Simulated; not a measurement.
Br V, configuration [Ar] 3d10 4s2 4p1.

Calculated with a radial shooting solver on a logarithmic mesh with Libxc functionals: Dirac Kohn-Sham, SOGGA, spin-unpolarised, spherical densities, finite nucleus; open shells fill j = l - 1/2 first; Fermi nuclear charge, rms radius 4.1629 fm.

Energy parts (hartree):
total: -2600.38088
kinetic: 2666.63080
electron-nucleus: -6222.11027
Hartree: 1043.73822
exchange-correlation: -88.63963

Orbitals (lengths in bohr, moments of r in powers of bohr; r(max) is where P^2 peaks):
| orbital | occ. | eigenvalue (hartree) | r(max) | <r^4> | <r^2> |
|---|---|---|---|---|---|
| 1s1/2 | 2 | -490.9088 | 0.02793 | 0.00001563 | 0.002463 |
| 2s1/2 | 2 | -65.60955 | 0.1594 | 0.003105 | 0.04234 |
| 2p1/2 | 2 | -59.30047 | 0.1252 | 0.002136 | 0.03253 |
| 2p3/2 | 4 | -57.55612 | 0.1285 | 0.002310 | 0.03398 |
| 3s1/2 | 2 | -10.70748 | 0.4843 | 0.1938 | 0.3495 |
| 3p1/2 | 2 | -8.51172 | 0.4753 | 0.2222 | 0.3625 |
| 3p3/2 | 4 | -8.25986 | 0.4840 | 0.2389 | 0.3761 |
| 3d3/2 | 4 | -4.44425 | 0.4285 | 0.3752 | 0.4200 |
| 3d5/2 | 6 | -4.40398 | 0.4312 | 0.3849 | 0.4255 |
| 4s1/2 | 2 | -2.46708 | 1.350 | 9.725 | 2.557 |
| 4p1/2 | 1 | -1.93586 | 1.484 | 15.35 | 3.178 |
| 4p3/2 | 0 | -1.90560 | 1.506 | 16.18 | 3.266 |

The highest occupied level is 4p1/2 at -52.677 eV. The density falls to 0.001 e/bohr^3 at r = 3.03 bohr. The electron density at the nucleus is 4.431e+04 e/bohr^3.

Timing: the calculation behind this took 0.1 s (wall time) on one thread (processor not recorded).
